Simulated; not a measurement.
Ni16+, 12 electrons, occupied as [Ne] 3s1.5 3d0.5 (fractional occupations, a model configuration). All-electron calculation, non-relativistic Kohn-Sham, SOGGA, spin-polarised, spherical densities, point nucleus; open shells are filled with parallel spins first. Program: a radial shooting solver on a logarithmic mesh with Libxc functionals.

Local quantities along the radius. ELF = 1/(1 + alpha^2) is the electron localisation function; alpha = (tau - tau_W)/tau_unif compares the Pauli kinetic energy density with that of the uniform gas (summed over spins); r v_xc is r times the local exchange-correlation potential of spin up (hartree bohr).

r (bohr)	ELF	alpha	r v_xc
0.002236	1.000	0.01389	-0.07141
0.002797	1.000	0.01449	-0.08398
0.0035	1.000	0.01528	-0.09933
0.004343	1.000	0.01628	-0.1172
0.005434	1.000	0.01768	-0.1395
0.006798	1.000	0.01961	-0.1661
0.008505	1.000	0.02234	-0.1973
0.01064	0.999	0.02630	-0.2335
0.01331	0.999	0.03228	-0.2745
0.01665	0.998	0.04175	-0.3194
0.02083	0.997	0.05762	-0.3668
0.02586	0.993	0.08475	-0.4123
0.03235	0.981	0.1386	-0.4555
0.04047	0.941	0.2513	-0.4899
0.05063	0.802	0.4970	-0.5116
0.06335	0.507	0.9856	-0.5208
0.07925	0.287	1.577	-0.5276
0.09915	0.293	1.552	-0.5707
0.124	0.512	0.9764	-0.6772
0.154	0.747	0.5817	-0.7832
0.1926	0.851	0.4192	-0.8527
0.241	0.846	0.4267	-0.8542
0.3015	0.657	0.7219	-0.7785
0.3771	0.216	1.903	-0.6717
0.4718	0.120	2.705	-0.6325
0.5903	0.378	1.282	-0.7186
0.7385	0.659	0.7197	-0.6481
0.9166	0.539	0.9255	-0.4692
1.147	0.144	2.438	-0.4373
1.435	0.007	12.13	-0.2413
1.795	0.000	118.8	-0.09087

On this mesh the ELF has minima near r = 0.089, 0.47 bohr, which separate the shells, and maxima near 0.22 (0.86), 0.74 (0.66).

Self-consistent cycle (total energy in hartree, residual of the potential): 1: -1370.783948, 2e+01; 2: -1374.789173, 2e+01; 3: -1378.080081, 3e-01; 4: -1378.083226, 2e-01; 5: -1378.083650, 1e-02; 6: -1378.083651, 9e-05; 7: -1378.083651, 1e-04; 8: -1378.083651, 1e-06; 9: -1378.083651, 7e-07; 10: -1378.083651, 3e-07; 11: -1378.083651, 1e-07; 12: -1378.083651, 1e-09.

Timing: the run behind this took 0.17 s of wall time on one thread of Arm Neoverse N1. The host was shared with other jobs, which can slow a run.
